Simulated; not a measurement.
Consider the isomerisation: `FC1N[SiH2]1` → `N=C[SiH2]F`.

Isolated molecules relaxed with PBE0-D4/def2-TZVP; ΔE leaves out vibrations. CCSD(T)/CBS is the MP2 limit (def2-TZVPP, def2-QZVPP) plus CCSD(T) − MP2 in def2-TZVPP, frozen cores. DFT in def2-TZVPP. HSE06 is defined as in plane-wave codes. Each species was taken in one conformer, which may not be the lowest.

`FC1N[SiH2]1`:

Z-matrix (Å, degrees):
```
C
N 1 1.422
Si 1 1.850 2 61.2
F 1 1.380 2 114.9 3 116.1
H 1 1.091 2 118.4 3 -114.4
H 2 1.006 1 124.7 3 143.5
H 3 1.478 1 123.7 2 97.3
H 3 1.483 1 120.1 2 -105.1
```

`N=C[SiH2]F`:

Z-matrix (Å, degrees):
```
Si
C 1 1.881
F 1 1.601 2 105.8
H 1 1.483 2 111.6 3 118.0
H 1 1.483 2 111.6 3 -118.0
N 2 1.269 1 124.3 3 -0.3
H 2 1.098 1 119.4 3 179.7
H 6 1.023 2 111.2 1 0.0
```

Is it downhill or uphill in electronic energy at CCSD(T)/CBS, and by how much? (Best estimate.)

The program gave: Downhill: ΔE = -50.2 kcal/mol.

What do these levels give: r2SCAN-D4, B2PLYP, PBE-QIDH, r2SCAN, PBE0, r2SCANh, HSE06, LC-ωPBE, HF/def2-TZVPP, SCS-MP2/def2-TZVPP, CCSD/def2-TZVPP, MP2/def2-QZVPP? (Estimate.)

The calculation gave: r2SCAN-D4 -45.3, B2PLYP -49.8, PBE-QIDH -45.5, r2SCAN -45.2, PBE0 -43.0, r2SCANh -45.2, HSE06 -42.9, LC-ωPBE -42.2, HF/def2-TZVPP -56.1, SCS-MP2/def2-TZVPP -51.6, CCSD/def2-TZVPP -51.1, MP2/def2-QZVPP -49.3 kcal/mol.

What do rigid-rotor, harmonic-oscillator terms from PBE0-D4/def2-TZVP frequencies (298.15 K, 1 bar) make of the CCSD(T)/CBS value? (An estimate is asked.)

The program gave: ΔZPE = 0.0 kcal/mol, ΔH = -49.8 kcal/mol, ΔS = 13 J/(mol·K), ΔG = -50.8 kcal/mol.

Largest T1 diagnostic among the species: 0.013.

Leaving LDA and LC-ωPBE aside and taking each functional with its dispersion term where it has one, the values, not all of them listed here, spread over 8.0 kcal/mol, from BHLYP-D4 to PBE-D4. LDA lies +7.1 kcal/mol from PBE without D4. In def2-TZVPP, CCSD(T) changes the Hartree–Fock value by +5.6 kcal/mol (the triples alone add +0.5 kcal/mol) and MP2 changes it by +6.7 kcal/mol.

Wall times of runs on species here (8 atoms): PBE-D4/def2-TZVPP single point (2 runs), 2.5 to 2.8 s each; BHLYP-D4/def2-TZVPP single point (2 runs), 2.8 to 3.1 s each; PBE0-D4/def2-TZVPP single point (2 runs), 3.1 to 3.7 s each; MP2/def2-QZVPP single point (2 runs), 16 to 21 s each; PBE0-D4/def2-TZVP relaxation (2 runs), 30 to 71 s each; PBE0-D4/def2-TZVP vibrational analysis (2 runs), 98 s to 1.8 min each. They ran on 2 threads of Arm Neoverse V1. The hosts were shared with other jobs. The program was a development build.
